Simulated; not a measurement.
Problem. Excited configurations of the berkelium ion Bk2+: one electron is placed in a higher orbital outside [Rn] 5f8. The ground configuration is [Rn] 5f9. All-electron calculation, Dirac Kohn-Sham, BLYP, spin-unpolarised, spherical densities, point nucleus; open shells are shared between the two j in proportion to 2j + 1. Program: a radial shooting solver on a logarithmic mesh with Libxc functionals. Excitation = E - E(ground); binding = E(ion) - E, where the ion is the core of charge +3; n* = 3/sqrt(2 binding) in atomic units, and the quantum defect is n - n*. Eigenvalue and <r> are those of j = l + 1/2.

| outer orbital | excitation (eV) | binding (eV) | n* | quantum defect | eigenvalue (eV) | <r> (bohr) |
|---|---|---|---|---|---|---|
| 6d | 5.306 | 18.828 | 2.550 | 3.450 | -14.234 | 2.662 |
| 7s | 3.750 | 20.384 | 2.451 | 4.549 | -16.985 | 3.231 |
| 7p | 9.402 | 14.732 | 2.883 | 4.117 | -11.539 | 4.248 |
| 7d | 15.047 | 9.087 | 3.671 | 3.329 | -7.456 | 6.040 |
| 7f | 18.843 | 5.291 | 4.811 | 2.189 | -4.307 | 9.861 |

Estimate the row for 6f.

Solution. excitation (eV) 16.328; binding (eV) 7.806; n* 3.961; quantum defect 2.039; eigenvalue (eV) -6.053; <r> (bohr) 5.783. The Delta-SCF ionisation energy is 24.134 eV (NIST Atomic Spectra Database: 21.6 eV, semi-empirical). Self-interaction in the functional shifts the binding energies and quantum defects, so they are the method's values and not measured ones. Spin polarisation and multiplet splitting are left out, so open shells lie too high by an amount that depends on their filling. Sharing an open shell by 2j + 1 raises it above the true ground level by a part of the spin-orbit splitting, which enters the differences from NIST.

Beside tabulated values, note that spin-unpolarised runs miss the spin-polarisation part of the exchange energy of open shells.

Timing: 8 timed runs behind this took 0.17 to 0.27 s of wall time each (median 0.18 s), on one thread (processor not recorded).
